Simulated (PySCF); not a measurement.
## Magnetisability: `[CH3][Cu]<-[P](C)(C)C`, C₄H₁₂CuP

Geometry (Å), atoms numbered from 1 in this order:
```xyz
18

Cu    0.003    0.005   -1.716
P    -0.002    0.006    0.501
C     1.623    0.177    1.335
C    -0.970    1.323    1.336
C    -0.665   -1.494    1.325
H     1.511    0.157    2.419
H     2.082    1.117    1.032
H     2.272   -0.640    1.020
H    -0.590    2.296    1.025
H    -2.012    1.247    1.028
H    -0.900    1.232    2.419
H    -1.698   -1.644    1.015
H    -0.082   -2.359    1.011
H    -0.619   -1.396    2.410
C     0.011   -0.005   -3.708
H    -0.990    0.023   -4.155
H     0.487   -0.890   -4.144
H     0.539    0.846   -4.153
```

Computed with GIAO BP86/def2-SVP (def2-TZVP on Cu) magnetisability, rotational g tensor and spin-rotation constants, non-relativistic, gas phase (PySCF 2.14.0). Geometry: GFN2-xTB.

Question: How diamagnetic is it, and how anisotropic?

Answer: Isotropic -1622 × 10⁻³⁰ J/T², or -97.7 × 10⁻⁶ cm³/mol; principal values -1678, -1595, -1594 × 10⁻³⁰ J/T², anisotropy 83 × 10⁻³⁰ J/T² (root of half the summed squared differences of the principal values). The susceptibility is in cgs units.

Question: Split it along the inertial axes a, b, c into diamagnetic and paramagnetic parts about the centre of mass, with the quadrupole moment.

Answer: 
```csv
axis,χ (10⁻⁶ cm³/mol),diamagnetic (10⁻⁶ cm³/mol),paramagnetic (10⁻⁶ cm³/mol),summed x² of all electrons (Å²),quadrupole Θ (D Å)
a,-101.0,-483.4,382.4,272.7,-7.72
b,-96.0,-1398.5,1302.5,57.0,+3.86
c,-96.0,-1398.5,1302.5,57.0,+3.86
```
Anisotropies 2χaa − χbb − χcc = -10.0 and 2χbb − χaa − χcc = +5.0 × 10⁻⁶ cm³/mol. Θ is traceless in Buckingham's convention.

Question: And the rotational g tensor?

Answer: 
| axis | rotational constant (GHz) | g | nuclear part | electronic part |
| --- | --- | --- | --- | --- |
| a | 3.6033 | +0.0113 | 0.6587 | -0.6473 |
| b | 0.9762 | -0.0024 | 0.5950 | -0.5973 |
| c | 0.9760 | -0.0024 | 0.5948 | -0.5972 |

Prolate top; isotopes 12C, 63Cu, 1H, 31P; no vibrational averaging.

The PySCF run behind this (18 atoms in its input) took 64 s of wall time on one thread of Arm Neoverse V1, with a peak memory of 1 GiB. The host was shared with other jobs, which can slow a run.
